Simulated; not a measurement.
A set of 12 reactions (redistribution), with CCSD(T)/CBS values in kJ/mol:

| reaction | ΔE |
| --- | --- |
| `F[SiH2]C1C[SiH2]1` + `CC([SiH3])BCl` → `CC([SiH3])[SiH2]F` + `ClBC1C[SiH2]1` | -22.2 |
| `B[SiH2][AsH]C` + `OBN[SiH3]` → `C[AsH]N[SiH3]` + `B[SiH2]BO` | 188.9 |
| `[SiH3][SiH]1C=N1` + `CO[SiH2]S` → `CO[SiH]1C=N1` + `[SiH3][SiH2]S` | 6.9 |
| `[CH3][Al]([NH2])[SH]` + `C[SiH](Cl)I` → `[NH2][Al]([SH])[Cl]` + `C[SiH](C)I` | -67.9 |
| `CO[SiH](F)[Se]C` + `[OH][Ti]([OH])([F])[Cl]` → `C[Se][Ti]([OH])([F])[Cl]` + `CO[SiH](O)F` | -42.6 |
| `O=C([SiH3])[SeH]` + `N[SiH]([SiH3])[SnH3]` → `N[SiH]([SiH3])[SeH]` + `O=[C]([SiH3])[SnH3]` | -10.2 |
| `[NH]=[Mo](=[NH])([NH2])[F]` + `C[N](C)[Ga]([NH2])[SH]` → `[NH]=[Mo](=[NH])([NH2])[NH2]` + `C[N](C)[Ga]([F])[SH]` | 12.3 |
| `O=C[SiH](O)CO` + `FC1([SiH3])O[SiH2]1` → `OC[SiH](O)F` + `O=CC1([SiH3])O[SiH2]1` | -262.2 |
| `CSB(O)Cl` + `N[SiH]([SiH3])O[SiH3]` → `OB(Cl)O[SiH3]` + `CS[SiH](N)[SiH3]` | -5.7 |
| `OB[SiH]1C[SiH2]1` + `BCBC` → `CB[SiH]1C[SiH2]1` + `BCBO` | -39.9 |
| `C[SiH](S)CO` + `F[Si](F)(S)S` → `C[SiH](F)CO` + `F[Si](S)(S)S` | 9.7 |
| `C[CH2][Ga]([Cl])[Cl]` + `C#[C][Al]([Cl])[Cl]` → `C#[C][Ga]([Cl])[Cl]` + `C[CH2][Al]([Cl])[Cl]` | 31.1 |

Program: an electronic-structure code. Geometries: PBE0-D4/def2-TZVP. ΔE: electronic, gas phase. CCSD(T)/CBS adds triple-zeta CCSD(T) − MP2 to the extrapolated MP2 energy (def2 sets, frozen cores). This one scheme is used for every species. DFT in def2-TZVPP. B3LYP here is the variant with VWN-RPA as its local correlation; programs differ in this. Elements past krypton have def2 core potentials. For As, Ga, I, Mo, Se, Sn, Ti outer-core shells are correlated without core-valence functions, which leaves a few kJ/mol of doubt a bond. Scalar relativity is left out up to krypton. Each species was taken in one conformer, which may not be the lowest.

Give the mean, mean absolute and largest difference (level minus CCSD(T)/CBS, kJ/mol) for: PBE-D4, PBE0-D4, B3LYP-D4, B2PLYP, r2SCAN, B3LYP, HF/def2-TZVPP, SCS-MP2/def2-TZVPP, HF/def2-QZVPP, MP2/def2-QZVPP, SCS-MP2/def2-QZVPP, HF/CBS(def2), MP2/CBS(def2), CCSD/CBS(def2). (Best estimate.)

The program gave:
| level | mean | mean absolute | largest |
| --- | --- | --- | --- |
| PBE-D4 | 3.2 | 7.6 | 25.9 |
| PBE0-D4 | 1.6 | 4.3 | 12.8 |
| B3LYP-D4 | 2.1 | 3.1 | 11.2 |
| B2PLYP | 0.5 | 2.6 | 6.4 |
| r2SCAN | 2.0 | 2.9 | 10.4 |
| B3LYP | 3.1 | 4.3 | 14.7 |
| HF/def2-TZVPP | 1.8 | 11.6 | 54.2 |
| SCS-MP2/def2-TZVPP | -1.6 | 2.8 | -7.2 |
| HF/def2-QZVPP | 1.6 | 11.5 | 54.3 |
| MP2/def2-QZVPP | -2.6 | 4.4 | -16.1 |
| SCS-MP2/def2-QZVPP | -1.3 | 2.4 | -9.0 |
| HF/CBS(def2) | 1.6 | 11.5 | 54.3 |
| MP2/CBS(def2) | -2.2 | 4.4 | -16.2 |
| CCSD/CBS(def2) | 0.8 | 2.7 | 9.5 |

The largest T1 diagnostic in the set is 0.024, for `[OH][Ti]([OH])([F])[Cl]` (customary mark 0.02).

CCSD(T)/CBS is a level of theory with its own doubt, and the functionals carry their triple-zeta basis error, so these figures describe this set and don't rank the functionals.

Wall-clock times of runs on species here (6 to 15 atoms): PBE-D4/def2-TZVPP single point (48 runs), 1.4 to 8.5 s each on 2 to 4 threads, plus one NVIDIA H100 GPU for 6 of the runs; PBE0-D4/def2-TZVPP single point (48 runs), 1.7 to 11 s each on 2 to 4 threads, plus one NVIDIA H100 GPU for 6 of the runs; CCSD(T)/def2-QZVPP single point (2 runs), 14 s each on one NVIDIA H100 GPU, with 2 threads; MP2/def2-QZVPP single point (46 runs), 4 to 72 s each on 2 to 4 threads, plus one NVIDIA H100 GPU for 6 of the runs; PBE0-D4/def2-TZVP vibrational analysis (26 runs), 42 s to 3.9 min each on 2 to 4 threads, plus one NVIDIA H100 GPU for one of the runs; CCSD(T)/def2-TZVPP single point (48 runs), 2 s to 17 min each on 2 to 4 threads, plus one NVIDIA H100 GPU for 8 of the runs. They ran on various AMD EPYC, Arm Neoverse and Intel Xeon processors (where recorded). Some hosts and some GPUs were shared, and the program was a development build.
